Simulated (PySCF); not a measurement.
**Rn⁶⁷⁺: fine-structure interval**

Rn⁶⁷⁺ [Ar] 3d1 [3d3/2^1, M_J = 3/2] → Rn⁶⁷⁺ [Ar] 3d1 [3d5/2^1, M_J = 5/2], as a difference of total energies. Calculation: PySCF 2.14, in an uncontracted even-tempered set (15 s from 23 bohr⁻², ratio 2.8; 13 p from 30 bohr⁻², ratio 2.8; 8 d from 30 bohr⁻², ratio 2.8; 3 f from 92 bohr⁻², ratio 3); the two-component X2C-1e Hamiltonian. Correlated levels: [Ne] frozen; the 76 highest virtual spinors dropped. "Screened" scales the spin-orbit matrix elements by Boettger's factors to mimic the two-electron term; Breit and QED terms are absent.

```csv
method,fine-structure interval (cm⁻¹)
GHF (screened spin-orbit),1265700
GMP2 (screened spin-orbit),1266800
GHF (bare spin-orbit),1434600
```
